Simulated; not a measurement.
Input file:

```yaml
crystal:
  periodic: [false, false, false]
  atoms:
    - { symbol: Ti, position_ang: [0.0, 0.0, 0.0] }
    - { symbol: F, position_ang: [0.0, 0.0, 2.18] }
    - { symbol: O, position_ang: [1.8106, 0.0, -0.6394] }
    - { symbol: H, position_ang: [2.1269, -0.9521, -0.756] }
    - { symbol: O, position_ang: [-0.9043, 1.5667, -0.6394] }
    - { symbol: Si, position_ang: [-2.5133, 1.6221, -1.1195] }
    - { symbol: H, position_ang: [-3.3254, 0.838, -0.1937] }
    - { symbol: H, position_ang: [-2.975, 3.0072, -1.1178] }
    - { symbol: H, position_ang: [-2.6397, 1.0694, -2.4649] }
    - { symbol: O, position_ang: [-0.9043, -1.5667, -0.6394] }
    - { symbol: H, position_ang: [-1.359, -2.0324, 0.133] }
    - { symbol: H, position_ang: [1.0489, 1.5818, 0.6306] }
    - { symbol: H, position_ang: [0.7734, 1.1664, 1.6182] }
basis:
  gaussian: { orbitals: def2-SVP }
hamiltonian:
  xc: pbe
relax:
  f_tol: 0.15
  max_steps: 25
  restrain:
    - { distance: [0, 11], at: 2.9, k: 30.0 }
    - { distance: [12, 1], at: 2.12, k: 30.0 }
    - { distance: [0, 1], at: 1.83, k: 30.0 }
    - { distance: [12, 11], at: 0.66, k: 30.0 }
```

Launched with:

```bash
$ dft run input.yaml --threads 4 --pin off --max-ram 5120MiB --backend cpu --events-out ev --progress --plain --runs-dir out
```

Hardware: 4 threads of Arm Neoverse V2, with other jobs on the host.

Q: Roughly how long does this run take, and how much memory?

A: 22 s, with a peak of 0.22 GiB, for 10 ionic steps.
